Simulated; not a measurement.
Lr10+, configuration [Rn] 5f7.

All-electron calculation, Dirac Kohn-Sham, BLYP, spin-unpolarised, spherical densities, point nucleus; open shells are shared between the two j in proportion to 2j + 1. Program: a radial shooting solver on a logarithmic mesh with Libxc functionals.

Energy parts (eV):
part                       energy
total                 -1027459.70
kinetic                1367033.72
electron-nucleus      -2737109.85
Hartree                 358649.34
exchange-correlation    -16032.90

Orbitals (lengths in bohr, moments of r in powers of bohr; <r^-3> diverges for s and p1/2; r(max) is where P^2 peaks; r(90%) holds 90 % of the orbital's charge):
orbital  occ.  eigenvalue (eV)  r(90%)       <r^4>    r(max)  <r^-3>  small-component weight
1s1/2       2        -154044.7  0.0214   1.034e-07  0.006450       -                1.68e-01
2s1/2       2        -30243.63  0.0750  0.00001317   0.04032       -                4.06e-02
2p1/2       2        -29244.64  0.0643   7.258e-06   0.02769       -                4.07e-02
2p3/2       4        -22397.71  0.0801  0.00001721   0.03820   53700                3.25e-02
3s1/2       2        -8036.999   0.183   0.0004695    0.1149       -                1.41e-02
3p1/2       2        -7588.467   0.175   0.0003903    0.1056       -                1.41e-02
3p3/2       4        -5964.329   0.204   0.0007287    0.1262   14020                1.16e-02
3d3/2       4        -5297.855   0.181   0.0004475   0.09608    2522                1.15e-02
3d5/2       6        -4994.459   0.189   0.0005293    0.1013    1800                1.10e-02
4s1/2       2        -2313.182   0.380    0.009036    0.2545       -                5.35e-03
4p1/2       2        -2105.799   0.380    0.008960    0.2497       -                5.24e-03
4p3/2       4        -1658.471   0.435     0.01549    0.2882    3940                4.30e-03
4d3/2       4        -1343.146   0.435     0.01522    0.2745   682.2                4.08e-03
4d5/2       6        -1265.425   0.451     0.01752    0.2849   471.5                3.88e-03
4f5/2       6        -850.3353   0.439     0.01561    0.2361   124.2                3.53e-03
4f7/2       8        -828.3271   0.446     0.01667    0.2406   114.3                3.45e-03
5s1/2       2        -682.1364   0.749      0.1394    0.5136       -                1.92e-03
5p1/2       2        -595.0036   0.774      0.1580    0.5228       -                1.81e-03
5p3/2       4        -473.6772   0.885      0.2698    0.5969    1069                1.47e-03
5d3/2       4        -347.9061   0.965      0.3767    0.6250   164.3                1.25e-03
5d5/2       6        -329.5385   1.000      0.4336    0.6469   112.0                1.18e-03
6s1/2       2        -229.7795    1.49       2.210     1.022       -                5.95e-04
6p1/2       2        -198.7926    1.60       2.874     1.078       -                5.28e-04
5f5/2       3        -184.0429    1.24      0.9949    0.7199   20.99                8.20e-04
5f7/2       4        -180.4333    1.26       1.065    0.7321   19.13                7.96e-04
6p3/2       4        -170.1053    1.81       4.784     1.232   252.9                4.21e-04

The highest occupied level is 6p3/2 at -170.11 eV. Summed over all electrons, <r^2> = 30.35 bohr^2, which gives a Langevin (diamagnetic) susceptibility term of -24 x 10^-6 cm^3/mol.

Cost: the calculation behind this took 0.26 s on one thread (processor not recorded).
